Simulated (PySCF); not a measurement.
C₉H₇ (charge +1).
Bonds: C1–C2 (triple), C2–C3, C3–C4 (aromatic), C4–C5 (aromatic), C5–C6 (aromatic), C6–C7 (aromatic), C7–C8 (aromatic), C8–C9 (aromatic), C3–C9 (aromatic). Hydrogens: H10 on C1; H11 on C4; H12 on C5; H13 on C6; H14 on C7; H15 on C8; H16 on C9.

Computed, not measured: PBE0-D3(BJ)/def2-SVP geometry optimisation, gas phase (PySCF).

Problem. What internal coordinates does the optimisation give?

Solution. 
```json
{"bond": "C1≡C2", "length (Å)": "1.214", "order": "triple"}
{"bond": "C2–C3", "length (Å)": "1.419", "order": "single"}
{"bond": "C3–C4, C3–C9", "length (Å)": "1.414", "order": "aromatic"}
{"bond": "C4–C5, C8–C9", "length (Å)": "1.388", "order": "aromatic"}
{"bond": "C5–C6, C7–C8", "length (Å)": "1.402", "order": "aromatic"}
{"bond": "C6–C7", "length (Å)": "1.389", "order": "aromatic"}
{"bond": "C1–H10", "length (Å)": "1.079", "order": "single"}
{"bond": "C4–H11, C9–H16", "length (Å)": "1.094", "order": "single"}
{"bond": "C5–H12, C8–H15", "length (Å)": "1.094", "order": "single"}
{"bond": "C6–H13, C7–H14", "length (Å)": "1.094", "order": "single"}
```

Bonds in one row agree within 0.01 Å and their mean is given. Orders are formal, as drawn. A selection of angles:
```json
{"angle": "C2–C1–H10", "degrees": "180.0"}
{"angle": "C1–C2–C3", "degrees": "180.0"}
{"angle": "C2–C3–C4", "degrees": "116.7"}
{"angle": "C4–C3–C9", "degrees": "126.3"}
{"angle": "C3–C4–C5", "degrees": "129.3"}
{"angle": "C3–C4–H11", "degrees": "114.9"}
{"angle": "C5–C4–H11", "degrees": "115.9"}
{"angle": "C4–C5–C6", "degrees": "129.4"}
{"angle": "C4–C5–H12", "degrees": "115.1"}
{"angle": "C6–C5–H12", "degrees": "115.5"}
{"angle": "C5–C6–C7", "degrees": "128.1"}
{"angle": "C5–C6–H13", "degrees": "115.7"}
{"angle": "C7–C6–H13", "degrees": "116.1"}
```

C3 (substituted aromatic carbon) is planar (angles 126.3°, 117.0° and 116.7°, sum 360.0°, 0.00 Å off the plane of its three neighbours). C4 (aromatic CH carbon) is planar (angles 129.3°, 115.9° and 114.9°, sum 360.0°, 0.00 Å off the plane of its three neighbours). The 9 C–C bonds span 1.214 Å (C1≡C2, drawn triple) to 1.419 Å (C2–C3, drawn single), a spread of 0.205 Å. The 9 heavy atoms lie in one plane (0.000 Å rms). C5 (aromatic CH carbon) is planar (angles 129.4°, 115.5° and 115.1°, sum 360.0°, 0.00 Å off the plane of its three neighbours). C6 (aromatic CH carbon) is planar (angles 128.1°, 116.1° and 115.7°, sum 360.0°, 0.00 Å off the plane of its three neighbours). The 7-membered ring C3–C4–C5–C6–C7–C8–C9 has internal angles of 126.3° to 129.4°; it is planar, 0.00 Å rms from its mean plane, widest ring torsion 0°.

Point group: C2v (every atom within 0.08 Å of its image). No frequency check.

Run time: the PBE0-D3(BJ)/def2-SVP geometry optimisation behind this (16 atoms in its input) took 42 s (wall time) on one thread of Intel Xeon Platinum 8375C, with a peak memory of 0.76 GiB. The host was shared with other jobs.
